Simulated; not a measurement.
`N[SiH](F)F` + `CS[SiH2][SiH2]N` → `CS[SiH](N)F` + `N[SiH2][SiH2]F`  (redistribution)

Computed with an electronic-structure code on PBE0-D4/def2-TZVP structures; ΔE is electronic, products minus reactants. CCSD(T)/CBS adds triple-zeta CCSD(T) − MP2 to the extrapolated MP2 energy (def2 sets, frozen cores). This one scheme is used for every species. DFT in def2-TZVPP. Each species was taken in one conformer, which may not be the lowest.

`N[SiH](F)F`:

Z-matrix (Å, degrees):
```
Si
F 1 1.586
F 1 1.591 2 104.6
N 1 1.684 2 108.1 3 122.7
H 1 1.470 2 111.4 3 -115.3
H 4 1.006 1 121.4 2 160.3
H 4 1.007 1 122.6 2 -42.8
```

`CS[SiH2][SiH2]N`:

Cartesian coordinates in Å:
```
C -0.873 2.023 -0.084
S -1.938 0.578 0.188
Si -0.891 -0.864 -0.999
Si 1.262 -1.099 -0.099
N 1.009 -1.027 1.596
H -1.305 2.845 0.486
H 0.142 1.843 0.271
H -0.851 2.299 -1.139
H -0.862 -0.444 -2.430
H -1.693 -2.109 -0.875
H 1.894 -2.391 -0.486
H 2.153 -0.030 -0.652
H 0.199 -0.545 1.952
H 1.754 -1.080 2.270
```

`CS[SiH](N)F`:

Z-matrix (Å, degrees):
```
C
S 1 1.818
H 1 1.088 2 110.9
H 1 1.089 2 111.1 3 -122.7
H 1 1.089 2 106.5 3 118.9
Si 2 2.111 1 100.8 3 55.7
F 6 1.605 2 106.9 1 -36.8
N 6 1.689 2 106.3 1 -160.5
H 6 1.479 2 115.9 1 79.0
H 8 1.006 6 122.4 2 -152.2
H 8 1.006 6 122.8 2 44.0
```

`N[SiH2][SiH2]F`:

```xyz
10

N     0.651    0.362   -1.617
Si    0.389    0.820    0.023
Si   -0.883   -0.866    1.041
F    -0.154   -2.283    0.793
H     0.973   -0.571   -1.821
H     1.038    1.024   -2.270
H     1.620    1.061    0.840
H    -0.384    2.093    0.037
H    -1.000   -0.670    2.511
H    -2.249   -0.970    0.463
```

| level | ΔE (kcal/mol) |
| --- | --- |
| r2SCAN | 7.4 |
| CCSD/CBS(def2) | 7.5 |

Q: What does CCSD(T)/CBS give? (Estimate.)

A: the program gave: +7.8 kcal/mol. The listed levels differ from it by -0.4, -0.3 kcal/mol.

Largest T1 diagnostic among the species: 0.011.

The D4 term adds +1.5 kcal/mol with B3LYP and +0.9 kcal/mol with PBE0; it sums over pairs of atoms, weighted by their polarisabilities, and B3LYP, whose exchange is more repulsive, gets the larger term. In def2-TZVPP, CCSD(T) changes the Hartree–Fock value by +2.1 kcal/mol (the triples alone add +0.3 kcal/mol) and MP2 changes it by +2.4 kcal/mol.

B3LYP here is the variant with VWN-RPA as its local correlation; programs differ in this.

CCSD(T)/CBS has its own doubt, a few kJ/mol and more with outer-core shells, so smaller differences from it don't rank the levels.

Wall times of runs on species here (7 to 14 atoms): PBE0-D4/def2-TZVPP single point (4 runs), 2 to 4.5 s each on 2 to 4 threads, plus one NVIDIA H100 GPU for one of the runs; PBE0-D4/def2-TZVP relaxation (4 runs), 30 to 92 s each on 2 to 4 threads, plus one NVIDIA H100 GPU for one of the runs; CCSD(T)/def2-TZVPP single point (4 runs), 2.5 s to 3.3 min each on 2 to 4 threads, plus one NVIDIA H100 GPU for 2 of the runs; PBE0-D4/def2-TZVP vibrational analysis (2 runs), 71 s to 2.7 min each on 2 threads. They ran on AMD EPYC 7R13 or Arm Neoverse V1. The hosts and some GPUs were shared, and the program was a development build.
